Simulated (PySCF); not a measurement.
**Electronic absorption of C7H12O**

C₇H₁₂O.
SMILES with atom numbers: `[CH3:1]/[CH:2]=[CH:3]/[CH:4]=[CH:5]/[O:6][CH2:7][CH3:8]` (hydrogens: H9, H10, H11 on C1; H12 on C2; H13 on C3; H14 on C4; H15 on C5; H16, H17 on C7; H18, H19, H20 on C8)

Computed, not measured: TDDFT PBE0/def2-SVPD, vertical, gas phase, core orbitals frozen in the response (PySCF 2.14.0, density-fitted response routines). Geometry: GFN2-xTB, one conformer, isolated molecule. Torsions of this conformer, `[CH3:1]/[CH:2]=[CH:3]/[CH:4]=[CH:5]/[O:6][CH2:7][CH3:8]`: C2–C3–C4–C5 180°, C4–C5–O6–C7 0°, C5–O6–C7–C8 180°.

Q: Predict the UV-vis stick spectrum at this level.

A: 

| state | E (eV) | λ (nm) | f | \|μ\| (D) | symmetry | main configurations (H = HOMO, L = LUMO) |
| --- | --- | --- | --- | --- | --- | --- |
| S1 | 5.53 | 224.4 | 0.883 | 6.49 | A′ | H→L (96%) |
| S2 | 5.65 | 219.6 | 0.0054 | 0.50 | A″ | H→L+1 (86%), H→L+3 (9%) |
| S3 | 5.84 | 212.3 | 0.0010 | 0.21 | – | H→L+2 (84%), H→L+3 (9%) |
| S4 | 6.02 | 205.9 | 0.0018 | 0.28 | – | H→L+3 (79%), H→L+2 (12%) |
| S5 | 6.54 | 189.6 | 0.014 | 0.76 | A′ | H→L+5 (90%) |
| S6 | 6.54 | 189.4 | 0.0009 | 0.19 | – | H→L+4 (91%) |

Triplets, Tamm–Dancoff:

```
state  E (eV)  λ (nm)  main configurations (H = HOMO, L = LUMO)
   T1    3.18   390.2                                 H→L (95%)
   T2    5.04   246.2                  H→L+5 (62%), H-1→L (28%)
```

The lowest singlet lies at 5.53 eV (224 nm, ultraviolet) and is strong; its leading configuration is HOMO→LUMO (96%). The lowest level is also the most intense of those listed (f = 0.883). S5/S6 lie within about 0.01 eV of each other. Löwdin shares by element: HOMO carbon 56% or more, oxygen 15% (atoms not listed hold the other 29%); LUMO carbon 74% or more (atoms not listed hold the other 26%). Orbital energies (eV): HOMO-3 -9.60, HOMO-2 -9.47, HOMO-1 -8.41, HOMO -5.79, LUMO -0.05, LUMO+1 0.81, LUMO+2 1.17. The listed states span 1.02 eV, and the widest gap between neighbours is 0.52 eV (S4 to S5). The oscillator strengths of these states sum to 0.906; summed over the whole spectrum of an exact calculation they would give the number of electrons, 62 (Thomas–Reiche–Kuhn). Symmetry labels in Cs follow from the direction of the transition dipole and are given only for states with f of 0.002 or more. Only the lowest 6 singlets were computed, as vertical energies without vibronic structure.

The TDDFT PBE0/def2-SVPD run behind this (20 atoms in its input) took 1.8 min (wall time) on one thread of Intel Xeon at 2.5 GHz, with a peak memory of 1 GiB. The host was shared, so the time is rough.
